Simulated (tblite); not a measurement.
Species: C6H11ClSi.
Geometry (GFN2-xTB, Å), atoms numbered from 1 in this order:
```xyz
19
C6H11ClSi angstrom
C      1.237    1.320   -0.285
C      1.419    0.066    0.110
C      2.674   -0.352    0.816
Si     0.135   -1.294   -0.203
Cl     1.004   -2.711   -1.380
C     -1.372   -0.662   -1.132
C     -2.290    0.179   -0.671
C     -2.309    0.796    0.683
H      0.342    1.632   -0.796
H      1.977    2.088   -0.114
H      2.436   -0.786    1.786
H      3.346    0.491    0.963
H      3.190   -1.116    0.234
H     -0.206   -1.962    1.061
H     -1.494   -1.032   -2.143
H     -3.121    0.470   -1.306
H     -2.303    1.882    0.597
H     -1.451    0.484    1.272
H     -3.224    0.517    1.206
```

All values are computed: GFN2-xTB (tblite) harmonic vibrations without scaling, gas phase. Against measured fundamentals such values can be off by several per cent, at times by over 20. Modes of hydrogen on silicon can be 10 to 20 % off. One conformer, not necessarily the lowest.

Harmonic wavenumbers (cm⁻¹): 29.5, 58.9, 90.9, 114.8, 120.8, 140.9, 149.7, 196.2, 273.4, 335.1, 367.2, 414.4, 468.1, 534.4, 627.5, 650.6, 659.4, 693.7, 716.2, 763.7, 915.3, 943.9, 966.6, 980.5, 1013.1, 1035.5, 1040.8, 1073.8, 1216.2, 1241.3, 1340.4, 1398.6, 1401.1, 1422.2, 1470.9, 1476.9, 1479.5, 1487.1, 1680.8, 1685.8, 2183.7, 2997.6, 3003.0, 3012.1, 3016.2, 3016.7, 3026.2, 3038.2, 3062.0, 3070.5, 3112.8.

A = 1627, B = 1073, C = 728.8 MHz; mass 146.032 u (most abundant isotopes); point group C1, symmetry number 1.

**Question.** What is the zero-point energy?

**Answer.** ½Σν̃ = 32607 cm⁻¹ = 93.23 kcal/mol.

**Question.** Entropy at 200 K, 1 bar (ideal gas, RRHO, classical rotation)?

**Answer.** Translation 38.89, rotation 28.72, vibration 25.57: S = 93.2 cal/(mol K).

**Question.** And Cp and H(200 K) − H(0)?

**Answer.** Cp = 32.12 cal/(mol K), of which vibrations give 24.17 (their classical limit is 51 R = 101.3); H(200 K) − H(0) = 4.24 kcal/mol without the zero-point energy, 2.65 from vibrations.

**Question.** What must be added to the electronic energy to get the Gibbs energy at 200 K and 1 bar?

**Answer.** ZPE + [H(200 K) − H(0)] − T·S = 93.23 + 4.24 − 18.64 = 78.83 kcal/mol.

**Question.** How do the functions run with temperature in this model?

**Answer.** 
| T (K) | S (cal/(mol K)) | Cp (cal/(mol K)) | H − H(0) (kcal/mol) | G − H(0) (kcal/mol) | ln q(vib) |
| --- | --- | --- | --- | --- | --- |
| 100 | 74.7 | 22.2 | 1.52 | -5.95 | 2.71 |
| 300 | 108.0 | 41.8 | 7.94 | -24.47 | 9.41 |
| 500 | 133.5 | 58.6 | 18.07 | -48.71 | 15.33 |
| 800 | 165.0 | 75.1 | 38.34 | -93.66 | 23.35 |
| 1000 | 182.6 | 82.5 | 54.14 | -128.46 | 28.18 |

q(vib) and H(0) count from the zero-point level.

**Question.** Blend soft modes into free rotors: weight 1/[1 + (100 cm⁻¹/ν̃)⁴] for the oscillator and the rest for a rotor with moment μB/(μ + B), μ = h/(8π²ν), B = 10⁻⁴⁴ kg m². What vibrational entropy results?

**Answer.** 23.37 cal/(mol K) in place of 25.57, which changes −T·S at 200 K by +0.44 kcal/mol.

Hindered rotation and anharmonicity are outside this model. Other conformers, if any are populated, would add a mixing term that is left out. The structure is chiral; the term R ln 2 for an equal mix with its mirror image is left out.

Cost: the GFN2-xTB harmonic vibrations run behind this (19 atoms in its input) needed 1.4 s (wall time) on one thread of Arm Neoverse N1. The host was shared with other jobs, which can slow a run.
